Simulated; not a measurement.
Task: Charge is removed step by step from the 3p (averaged over the sub-levels emptied) level of Cd+, starting from [Kr] 4d10 5s1. All-electron calculation, Dirac Kohn-Sham, PBE, spin-unpolarised, spherical densities, point nucleus. Program: a radial shooting solver on a logarithmic mesh with Libxc functionals. At the starting occupation the eigenvalue is -610.32 eV. Estimate the energy to remove one whole electron from this level, the eigenvalue at the end, and how far E(n) bends from a straight line.

Result: Delta-SCF 628.64 eV; final eigenvalue -647.40 eV; the deviation from the straight line is -4.636 eV at 0.5 electron removed, the largest on the grid computed. Slater's transition state (half an electron removed) gives 628.53 eV. Integrating minus the eigenvalue over the occupation (Janak's theorem) gives 628.64 eV. The mean slope of the eigenvalue, de/dn, is 37.1 eV per electron.

Time and hardware: 9 timed runs behind this needed 0.09 to 0.1 s of wall time each (median 0.09 s), on one thread (processor not recorded).
